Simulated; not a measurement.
All-electron atom: Am25+ in [Xe] 4f14 5d2 (the NIST ground configuration). All-electron calculation, non-relativistic Kohn-Sham, LB94 model potential, spin-polarised, spherical densities, point nucleus; open shells are filled with parallel spins first (spin-orbit coupling, left out, can overturn this in heavy ions); relativity is left out, which matters for an element this heavy. Program: a radial shooting solver on a logarithmic mesh with Libxc functionals.

Normalised radial functions P(r) = r R(r), r in bohr:

```
   r/bohr * 5d down (the largest magnitude, 1.36, reaches the edge; | marks zero)
0.0006069                             *
0.0007903                             *
 0.001029                             *
  0.00134                             *
 0.001745                             *
 0.002272                             *
 0.002958                             *
 0.003883                             *
 0.005056                             *
 0.006584                             *
 0.008573                             *
  0.01116                             *
  0.01454                             |*
  0.01893                             |*
  0.02484                             | *
  0.03235                             |   *
  0.04212                             |     *
  0.05485                             |        *
  0.07142                             |           *
    0.093                             |           *
   0.1211                             |       *
    0.159                           * |
    0.207                *            |
   0.2695            *                |
   0.3509                    *        |
    0.457                             |         *
    0.595                             |                        *
   0.7748                             |                          *
    1.017                             |               *
    1.324                             |     *
    1.724                             |*
    2.245                             *
```

5d down (empty): eigenvalue -676.01 eV, 2 radial nodes at r = 0.152, 0.400 bohr, <r> = 0.718 bohr, 90 % of the charge inside 1.02 bohr.

Time and hardware: the calculation behind this took 0.22 s of wall time on one thread (processor not recorded).
